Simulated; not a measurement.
Reaction (cleavage of the Si–Si bond): `[SiH3][SiH](Cl)Br` + `NC(=O)S` → `O=C(S)N[SiH3]` + `Cl[SiH2]Br`

Computed with an electronic-structure code on PBE0-D4/def2-TZVP structures; ΔE is electronic, products minus reactants. CBS: MP2 limit from def2 TZ/QZ plus the TZ coupled-cluster correction, frozen cores. DFT in def2-TZVPP. For Br outer-core shells are correlated without core-valence functions, which leaves a few kJ/mol of doubt a bond. Scalar relativity is left out up to krypton. Each species was taken in one conformer, which may not be the lowest.

| level | ΔE (kJ/mol) |
| --- | --- |
| PBE0 | -34.5 |
| CCSD/def2-TZVPP | -54.7 |

Q: What does CCSD(T)/CBS give? (An estimate is asked.)

A: The calculation gave: -51.6 kJ/mol. The listed levels differ from it by 17.1, -3.1 kJ/mol.

Largest T1 diagnostic among the species: 0.015.

From PBE to PBE0 (25 % exact exchange), in def2-TZVPP and without D4, ΔE moves by −6.1 kJ/mol. In def2-TZVPP, CCSD(T) changes the Hartree–Fock value by +10.7 kJ/mol (the triples alone add +1.3 kJ/mol) and MP2 changes it by +4.7 kJ/mol.

CCSD(T)/CBS has its own doubt, a few kJ/mol and more with outer-core shells, so smaller differences from it don't rank the levels.

Wall times of runs on species here (5 to 10 atoms): PBE0-D4/def2-TZVPP single point (4 runs), 2.1 to 3.4 s each; CCSD(T)/def2-TZVPP single point (4 runs), 11 s to 2.2 min each. They ran on 2 to 4 threads of Arm Neoverse V1 or Arm Neoverse V2 (where recorded). Some hosts were shared, and the program was a development build.
